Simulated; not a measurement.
Computed with an electronic-structure code on PBE0-D4/def2-TZVP structures; ΔE is electronic, products minus reactants. CCSD(T)/CBS adds triple-zeta CCSD(T) − MP2 to the extrapolated MP2 energy (def2 sets, frozen cores). DFT in def2-TZVPP. One conformer a species, not always the lowest.

`BB[SiH2]F` + `CN[SiH2]F` → `CN([SiH2]F)[SiH2]F` + `BB`  (cleavage of the Si–B bond)

```
             level  ΔE (kcal/mol)
            r2SCAN          -16.1
CCSD(T)/def2-TZVPP          -19.1
```

(1) What does CCSD(T)/CBS give? (Estimate.)

Largest T1 diagnostic among the species: 0.014.

## Answers

(1) The program gave: -18.9 kcal/mol. The listed levels differ from it by 2.8, -0.2 kcal/mol.

The D4 term adds −1.9 kcal/mol with B3LYP and −1.1 kcal/mol with PBE0; it sums over pairs of atoms, weighted by their polarisabilities, and B3LYP, whose exchange is more repulsive, gets the larger term. From PBE to PBE0 (25 % exact exchange), in def2-TZVPP and without D4, ΔE moves by −2.0 kcal/mol.

B3LYP here is the variant with VWN-RPA as its local correlation; programs differ in this.

CCSD(T)/CBS has its own doubt, a few kJ/mol and more with outer-core shells, so smaller differences from it don't rank the levels.

Wall-clock times of runs on species here (6 to 13 atoms): PBE0-D4/def2-TZVPP single point (4 runs), 0.75 to 11 s each on 2 threads, plus one NVIDIA H100 GPU for one of the runs; PBE0-D4/def2-TZVP vibrational analysis (3 runs), 17 s to 3.2 min each on 2 threads. They ran on AMD EPYC 7R13 or Arm Neoverse V1. The hosts and some GPUs were shared, and the program was a development build.
